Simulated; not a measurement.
Start from `[SiH3][CH2][GaH][SH]` and change one atom or group to get `[CH3][GaH][SH]`.

PBE0-D4/def2-TZVP geometries, multiplicity 1. Each molecule was computed in one conformer, which needn't be the lowest.

Scalar relativity is left out up to krypton.

| property | `[SiH3][CH2][GaH][SH]` |
| --- | --- |
| HOMO–LUMO gap (B3LYP/def2-TZVPP) / eV | 5.86 |
| size of the dipole moment (B3LYP/def2-TZVPP) / D | 1.79 |
| HOMO–LUMO gap (PBE0/def2-TZVPP) / eV | 6.35 |
| HOMO–LUMO gap (PBE/def2-TZVPP) / eV | 4.41 |
| size of the dipole moment (PBE/def2-TZVPP) / D | 1.73 |
| LUMO energy (B3LYP/def2-TZVPP) / eV | -1.49 |

(1) What does the change do to each property? (An estimate is asked.)

Results:

(1) Computed: 
```csv
property,`[CH3][GaH][SH]`,shift
HOMO–LUMO gap (B3LYP/def2-TZVPP) / eV,5.96,0.10
size of the dipole moment (B3LYP/def2-TZVPP) / D,1.91,0.12
HOMO–LUMO gap (PBE0/def2-TZVPP) / eV,6.46,0.11
HOMO–LUMO gap (PBE/def2-TZVPP) / eV,4.52,0.11
size of the dipole moment (PBE/def2-TZVPP) / D,1.88,0.15
LUMO energy (B3LYP/def2-TZVPP) / eV,-1.32,0.17
```

With PBE0 the HOMO rises by 0.08 eV and the LUMO rises by 0.19 eV, so the gap widens by about 0.11 eV. PBE moves the HOMO by 0.08 eV and ωB97M-V by 0.07 eV. Dipoles are sizes alone; their direction can turn.

B3LYP here is the variant with VWN-RPA as its local correlation; programs differ in this.

Positive LUMOs are unbound, so they and the gaps depend on the basis.

Wall-clock times of runs on species here (8 to 11 atoms): PBE0-D4/def2-TZVPP single point (2 runs), 3.6 to 3.9 s each on 2 to 4 threads; B97M-V/def2-TZVPP single point, 9 s on 2 threads; PBE0-D4/def2-TZVP relaxation (2 runs), 20 to 29 s each on 2 to 4 threads; PBE0-D4/def2-TZVP vibrational analysis, 2 min on 2 threads. The processor was Arm Neoverse V2 (where recorded). Some hosts were shared, so the times are rough. The program was a development build.
